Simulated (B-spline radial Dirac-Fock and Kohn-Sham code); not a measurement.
**Electron momentum distribution of At⁸⁰⁺: Compton profiles**

System: the At⁸⁰⁺ ion in the configuration [He] 2s2 2p1.

Input of the calculation (task.json; shells as n, l, electrons):

```json
{"items": [{
  "Z": 85,
  "q": 80,
  "cfg": [[1, 0, 2], [2, 0, 2], [2, 1, 1]],
  "A": 210,
  "rrms": 5.5391,
  "do": ["scatter"],
  "s": [0.0, 0.05, 0.1, 0.15, 0.2, 0.25, 0.3, 0.35, 0.4, 0.45, 0.5, 0.6, 0.7, 0.8, 0.9, 1.0, 1.1, 1.2, 1.4, 1.6, 1.8, 2.0, 2.5, 3.0, 3.5, 4.0, 5.0, 6.0],
  "pz": [0, 0.1, 0.14, 0.19, 0.26, 0.36, 0.5, 0.69, 0.95, 1.3, 1.8, 2.5, 3.5, 4.8, 6.6, 9.1, 13.0, 17.0, 24.0, 33.0, 45.0],
  "hv_scatter": [5000, 8047.8, 10000, 17479.3, 20000, 30000, 100000, 200000]
}]}
```

Launch: `python xray_run.py task.json out`

Calculated with a radial finite-basis atomic code, using the impulse approximation on Dirac-Fock orbitals of the configuration average with a finite nucleus. pz is in atomic units of momentum; subshell profiles are per electron, for a selection of subshells; open shells are spread over both j values by their weights.

```
  pz  J total  J 1s1/2  J 2p1/2  J 2p3/2
   0  0.08884  0.00833   0.0138   0.0158
0.95  0.08866  0.00833   0.0138   0.0158
 1.3  0.08851  0.00833   0.0138   0.0158
 1.8  0.08820  0.00832   0.0138   0.0158
 2.5  0.08761  0.00832   0.0138   0.0158
 3.5  0.08645  0.00830   0.0138   0.0158
 4.8  0.08442  0.00827   0.0138   0.0158
 6.6  0.08074  0.00821   0.0138   0.0157
 9.1  0.07433  0.00811   0.0137   0.0155
  13  0.06267  0.00788   0.0132   0.0148
  17  0.05063  0.00759   0.0124   0.0135
  24  0.03367  0.00694   0.0101   0.0103
  33  0.02115  0.00596  0.00671  0.00608
  45  0.01363  0.00464  0.00336  0.00256
```

J(0) = 0.08884. The 2s1/2 subshell gives the largest part, 64 %.

Mean momentum ⟨p⟩ by subshell (a.u.): 1s1/2 96.6, 2s1/2 35.9, 2p1/2 46.6, 2p3/2 39.5.
